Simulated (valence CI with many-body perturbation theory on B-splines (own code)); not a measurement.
Results of a calculation; reference values are marked as such.
## Level structure of Md¹⁸⁺

Method: relativistic CI+MBPT: five valence electrons over a frozen Dirac-Fock core [Xe] 4f14 5d10, radial functions for each j: 7 s, 7 p, 7 d, 7 f, 4 g, 2 h, with the one-electron correlation potential Σ1, the two-electron term Σ2, the three-electron term Σ3, Breit, model QED; selected CI, second order for the rest (own B-spline code, finite nucleus).

No measured levels were compared; by estimate terms of the open shell hold to a few per cent of their energy, and close levels can change places; configurations with another count of f electrons can be misplaced by thousands of cm⁻¹. Core correlation moves these levels by up to 21000 cm⁻¹, and in measured spectra 5 to 20 % of such shifts remained as error; rates that hang on mixing are uncertain with them. Among the levels kept, up to 600 cm⁻¹ of a level comes from second order outside the variational space, and about a tenth of that is noise between levels of different J, which matters for small intervals. Only levels of the ground parity were solved; by the run's estimate the other parity begins above the list, which can be wrong where configurations are misplaced.

Levels 1 to 45 of 49, with energies above the lowest level, (5f5/2^3 6s^2) J=9/2. "Leading %" is the weight of the configuration and term that name the level; weights of strongly mixed levels are sums over their largest components and can fall short. In the jj column 3d3/2^4 stands for four electrons in 3d with j = 3/2.

| No. | Configuration | Term | J | E (cm⁻¹) | Leading % | Second component | Leading jj | g |
| --- | --- | --- | --- | --- | --- | --- | --- | --- |
| 1 | 5f3 6s2 | 4I° | 9/2 | 0.0 | 70 | 24 % 5f3 6s2 2H° | 5f5/2^3 6s^2 (91 %) | 0.787 |
| 2 | 5f3 6s2 | 4F° | 3/2 | 16592 | 38 | 36 % 5f3 6s2 2D° | 5f5/2^3 6s^2 (88 %) | 0.782 |
| 3 | 5f3 6s2 | 4I° | 11/2 | 22110 | 90 | 8 % 5f3 6s2 2H° | 5f5/2^2 5f7/2 6s^2 (96 %) | 0.975 |
| 4 | 5f3 6s2 | 4G° | 5/2 | 28836 | 49 | 23 % 5f3 6s2 2F° | 5f5/2^3 6s^2 (82 %) | 0.775 |
| 5 | 5f3 6s2 | 2G° | 9/2 | 33526 | 34 | 23 % 5f3 6s2 2H° | 5f5/2^2 5f7/2 6s^2 (89 %) | 1.010 |
| 6 | 5f3 6s2 | 4I° | 13/2 | 36344 | 67 | 27 % 5f3 6s2 2K° | 5f5/2^2 5f7/2 6s^2 (68 %) | 1.056 |
| 7 | 5f3 6s2 | 4S° | 3/2 | 37656 | 43 | 27 % 5f3 6s2 4F° | 5f5/2^2 5f7/2 6s^2 (92 %) | 1.371 |
| 8 | 5f3 6s2 | 4F° | 5/2 | 38622 | 63 | 18 % 5f3 6s2 4G° | 5f5/2^2 5f7/2 6s^2 (92 %) | 0.965 |
| 9 | 5f3 6s2 | 2G° | 7/2 | 40584 | 48 | 31 % 5f3 6s2 4F° | 5f5/2^2 5f7/2 6s^2 (94 %) | 1.017 |
| 10 | 5f3 6s2 | 4I° | 15/2 | 46813 | 41 | 40 % 5f3 6s2 2K° | 5f5/2^2 5f7/2 6s^2 (68 %) | 1.098 |
| 11 | 5f3 6s2 | 4G° | 7/2 | 47421 | 62 | 26 % 5f3 6s2 4F° | 5f5/2^2 5f7/2 6s^2 (88 %) | 1.065 |
| 12 | 5f2 6s2 6p | 4I° | 9/2 | 51349 | 50 | 28 % 5f2 6s2 6p 2H° | 5f5/2^2 6s^2 6p1/2 (86 %) | 0.852 |
| 13 | 5f3 6s2 | 2H° | 11/2 | 52839 | 41 | 29 % 5f3 6s2 2I° | 5f5/2^2 5f7/2 6s^2 (74 %) | 1.071 |
| 14 | 5f3 6s2 | 4D° | 3/2 | 53788 | 36 | 30 % 5f3 6s2 2D° | 5f5/2^2 5f7/2 6s^2 (78 %) | 1.009 |
| 15 | 5f3 6s2 | 4D° | 5/2 | 54599 | 37 | 35 % 5f3 6s2 2D° | 5f5/2^2 5f7/2 6s^2 (87 %) | 1.140 |
| 16 | 5f3 6s2 | 4D° | 1/2 | 54977 | 51 | 47 % 5f3 6s2 2P° | 5f5/2^2 5f7/2 6s^2 (94 %) | 0.326 |
| 17 | 5f3 6s2 | 2K° | 13/2 | 55938 | 60 | 32 % 5f3 6s2 4I° | 5f5/2 5f7/2^2 6s^2 (70 %) | 0.997 |
| 18 | 5f3 6s2 | 4F° | 9/2 | 57092 | 37 | 19 % 5f3 6s2 2H° | 5f5/2 5f7/2^2 6s^2 (46 %) | 1.127 |
| 19 | 5f3 6s2 | 2G° | 7/2 | 64044 | 28 | 24 % 5f3 6s2 4F° | 5f5/2 5f7/2^2 6s^2 (58 %) | 0.969 |
| 20 | 5f3 6s2 | 4G° | 9/2 | 64183 | 48 | 34 % 5f3 6s2 2H° | 5f5/2 5f7/2^2 6s^2 (81 %) | 1.074 |
| 21 | 5f2 6s2 6p | 4G° | 5/2 | 66079 | 49 | 33 % 5f2 6s2 6p 2F° | 5f5/2^2 6s^2 6p1/2 (87 %) | 0.747 |
| 22 | 5f3 6s2 | 2L° | 15/2 | 66083 | 53 | 43 % 5f3 6s2 4I° | 5f5/2 5f7/2^2 6s^2 (47 %) | 1.055 |
| 23 | 5f3 6s2 | 2D° | 3/2 | 67530 | 31 | 28 % 5f3 6s2 4S° | 5f5/2 5f7/2^2 6s^2 (81 %) | 1.227 |
| 24 | 5f2 6s2 6p | 4H° | 7/2 | 68266 | 23 | 20 % 5f2 6s2 6p 2G° | 5f5/2^2 6s^2 6p1/2 (55 %) | 0.922 |
| 25 | 5f3 6s2 | 2H° | 11/2 | 68267 | 68 | 20 % 5f3 6s2 2I° | 5f5/2 5f7/2^2 6s^2 (73 %) | 1.058 |
| 26 | 5f3 6s2 | 2D° | 5/2 | 73912 | 69 | 15 % 5f3 6s2 4F° | 5f5/2 5f7/2^2 6s^2 (88 %) | 1.177 |
| 27 | 5f2 6s2 6p | 4F° | 3/2 | 75286 | 26 | 26 % 5f2 6s2 6p 2D° | 5f5/2^2 6s^2 6p1/2 (59 %) | 0.899 |
| 28 | 5f3 6s2 | 2P° | 1/2 | 76784 | 45 | 44 % 5f3 6s2 4D° | 5f5/2 5f7/2^2 6s^2 (85 %) | 0.336 |
| 29 | 5f3 6s2 | 4G° | 11/2 | 77309 | 45 | 19 % 5f3 6s2 2I° | 5f5/2 5f7/2^2 6s^2 (74 %) | 1.126 |
| 30 | 5f3 6s2 | 2H° | 9/2 | 77947 | 55 | 17 % 5f3 6s2 4F° | 5f5/2 5f7/2^2 6s^2 (68 %) | 1.040 |
| 31 | 5f3 6s2 | 4D° | 7/2 | 79205 | 79 | 9 % 5f3 6s2 2F° | 5f5/2 5f7/2^2 6s^2 (55 %) | 1.359 |
| 32 | 5f3 6s2 | 2I° | 13/2 | 81415 | 83 | 10 % 5f3 6s2 2K° | 5f5/2 5f7/2^2 6s^2 (91 %) | 1.063 |
| 33 | 5f2 6s2 6p | 4H° | 9/2 | 85315 | 27 | 19 % 5f2 6s2 6p 4G° | 5f5/2 5f7/2 6s^2 6p1/2 (95 %) | 1.042 |
| 34 | 5f3 6s2 | 2L° | 17/2 | 86047 | 99 |  | 5f5/2 5f7/2^2 6s^2 (99 %) | 1.057 |
| 35 | 5f2 6s2 6p | 4I° | 11/2 | 86736 | 42 | 14 % 5f2 6s2 6p 4H° | 5f5/2 5f7/2 6s^2 6p1/2 (82 %) | 1.014 |
| 36 | 5f3 6s2 | 2D° | 3/2 | 87216 | 46 | 20 % 5f3 6s2 4D° | 5f5/2 5f7/2^2 6s^2 (67 %) | 0.925 |
| 37 | 5f3 6s2 | 2F° | 5/2 | 88015 | 42 | 22 % 5f3 6s2 4D° | 5f5/2 5f7/2^2 6s^2 (74 %) | 0.973 |
| 38 | 5f2 6s2 6p | 4G° | 7/2 | 88259 | 33 | 16 % 5f2 6s2 6p 4F° | 5f5/2 5f7/2 6s^2 6p1/2 (95 %) | 1.037 |
| 39 | 5f3 6s2 | 2K° | 15/2 | 91593 | 56 | 28 % 5f3 6s2 2L° | 5f7/2^3 6s^2 (73 %) | 1.050 |
| 40 | 5f3 6s2 | 2G° | 9/2 | 91811 | 54 | 16 % 5f3 6s2 4F° | 5f7/2^3 6s^2 (66 %) | 1.121 |
| 41 | 5f2 6s2 6p | 4F° | 5/2 | 92247 | 28 | 20 % 5f2 6s2 6p 4D° | 5f5/2 5f7/2 6s^2 6p1/2 (77 %) | 1.152 |
| 42 | 5f3 6s2 | 2F° | 7/2 | 96581 | 17 | 16 % 5f2 6s2 6p 4G° | 5f5/2 5f7/2 6s^2 6p1/2 (63 %) | 1.070 |
| 43 | 5f2 6s2 6p | 2H° | 9/2 | 97071 | 16 | 11 % 5f2 6s2 6p 2G° | 5f5/2 5f7/2 6s^2 6p1/2 (83 %) | 1.043 |
| 44 | 5f2 6s2 6p | 4D° | 1/2 | 101720 | 37 | 31 % 5f2 6s2 6p 2P° | 5f5/2^2 6s^2 6p1/2 (84 %) | 0.781 |
| 45 | 5f3 6s2 | 2H° | 11/2 | 102580 | 34 | 20 % 5f3 6s2 2I° | 5f7/2^3 6s^2 (60 %) | 1.108 |

Where two levels of one J and parity lie close, their mixing, g and order are uncertain.

The ionisation energy to 5f2 6s2 3H_4 of the next ion comes out as 369.8 eV (NIST: 386 ± 20 eV (theoretical)). All 49 levels together are meant to be complete up to 107270 cm⁻¹.

Timing: the calculation behind this took 17 min of wall time on one thread of Arm Neoverse V1. The host was shared with other jobs, which can slow a run.
